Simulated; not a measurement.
# Reading a saddle point

A first-order saddle point of CH11F2NO2Si2, singlet, PBE0-D4/def2-TZVP, with one imaginary mode of 1181i cm⁻¹:

```
atom    x (Å)    y (Å)    z (Å)
 Si1   0.3808   0.7689   0.8563
  O2   0.0284  -0.8584  -0.1742
 Si3   0.8269  -2.3032  -0.0751
  F4   1.1207  -0.2244   1.8886
  F5   0.5214   2.0889   1.8290
  C6   1.2734   1.4523  -0.6253
  H7  -1.8966   0.4679  -0.2749
  N8  -1.4363   0.8504   0.9174
  H9  -0.9205  -0.6732  -0.8594
 O10  -1.9900  -0.2176  -1.2239
 H11   0.4813  -3.0346   1.1682
 H12   0.4001  -3.1117  -1.2479
 H13   2.2922  -2.0808  -0.1381
 H14   0.6256   1.4645  -1.5057
 H15   1.6401   2.4621  -0.4425
 H16   2.1202   0.8069  -0.8732
 H17  -1.7368   1.7415   1.2950
 H18  -1.8015   0.1279   1.5323
 H19  -1.9293   0.2727  -2.0467
```

Computed with an electronic-structure code (basis: def2-TZVPP and def2-QZVPP); correlated methods freeze the cores. Extrapolation: Hartree–Fock as exp(−7.88 √X), correlation as X^−2.97.

Question: Which contacts change along the imaginary mode, and what lies on either side? (Judge from chemistry; the calculation decides.)

Answer: Computed: The step is CH₆F₂OSi₂ ([CH3][Si]([F])([F])[O][SiH3]) + H₂O + NH₃ → CH₅F₂NSi ([CH3][Si]([NH2])([F])[F]) + SiH₄O ([OH][SiH3]) + H₂O, with the molecules in contact on both sides. Shortening one way: Si1–N8, O2–H9, H7–O10; lengthening the same way: Si1–O2, H7–N8, H9–O10.
```tsv
pair	one side (Å)	saddle (Å)	other side (Å)
Si1–N8	2.10	1.82	1.71
O2–H9	1.93	1.18	0.98
H7–O10	1.96	1.17	0.98
Si1–O2	1.67	1.96	3.87
H7–N8	1.02	1.33	1.96
H9–O10	0.97	1.22	1.76
```

Question: Which side is lower, and how far does the saddle lie above each? (An estimate is asked for; the value comes from the calculation.)

Answer: By the calculation: The side with Si1–O2, H7–N8, H9–O10 short is lower by 11.13 kcal/mol; the saddle lies 28.79 kcal/mol above it and 17.65 kcal/mol above the other (CCSD(T) at an estimated basis limit (MP2 extrapolated from triple and quadruple zeta, plus CCSD(T) − MP2 in triple zeta); electronic energies).

T1 diagnostic: at most 0.012.

Labels in which every atom is bracketed show which atoms are joined, not bond orders.

For scale, one of the runs: CCSD(T)/def2-TZVPP, 424 basis functions, launched by `dft run in.yaml --threads 4 --pin off --events-out ev --progress --plain --max-ram 46080MiB --backend cuda --devices 0, --max-vram 37GiB`. Hardware: 4 CPU threads of an AMD EPYC 7R13 and a share of one NVIDIA H100, shared host. Wall time 30 s; peak host memory 0.93 GiB.
